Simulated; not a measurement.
Ideal-gas functions of C$_{2}$H$_{5}$NSi (`C1=N[SiH2]C1`) at 800 K and 1 bar, from a frequency run at PBE0-D4/def2-TZVP.

Molar mass 71.15 g/mol, point group Cs (symmetry number 1), electronic degeneracy 1, moments of inertia 46.933, 66.421, 104.258 u Å². Harmonic wavenumbers (cm⁻¹, unscaled): 218, 493, 582, 644, 675, 780, 796, 867, 872, 940, 971, 1118, 1129, 1317, 1419, 1627, 2222, 2230, 3041, 3082, 3135.

Use S(trans) = R[1.5 ln M + 2.5 ln T − 1.1517]; rotational temperatures θ = 24.2544 K / I; S(rot) = R[ln(√π/σ · √(T³/θAθBθC)) + 1.5]; for each mode x = 1.438777 ν̃/T, S = R[x/(eˣ − 1) − ln(1 − e⁻ˣ)] and H = RT x/(eˣ − 1); 1 cm⁻¹ = 0.0119627 kJ/mol; R = 8.31446 J/(mol·K).

Q: By hand: the entropy, in J/(mol·K).

A: Translation 182.6. Rotation: θ = 0.5168, 0.3652, 0.2326 K, giving 113.6. Vibration, mode by mode: 16.15, 9.58, 8.30, 7.54, 7.19, 6.15, 6.01, 5.42, 5.38, 4.87, 4.66, 3.78, 3.72, 2.85, 2.47, 1.84, 0.78, 0.77, 0.23, 0.21, 0.20, in all 98.1. Electronic 0.0. Sum 394.3 J/(mol·K).

Q: By hand: H − E and G − E in kJ/mol, counted from the electronic energy.

A: Zero-point energy ½ × 28158 × 0.0119627 = 168.4; thermal vibration 46.5; translation, rotation and pV give 4 RT = 26.6. H − E = 241.5 kJ/mol, and G − E = 241.5 − 800 × 394.3/1000 = -73.9 kJ/mol.

Vibration gives 25 % of the entropy.

Wall times of runs on this molecule (9 atoms): PBE0-D4/def2-TZVP relaxation, 23 s; PBE0-D4/def2-TZVP vibrational analysis, 2.1 min. They ran on 2 threads of Arm Neoverse V1. The hosts were shared, and the program was a development build.
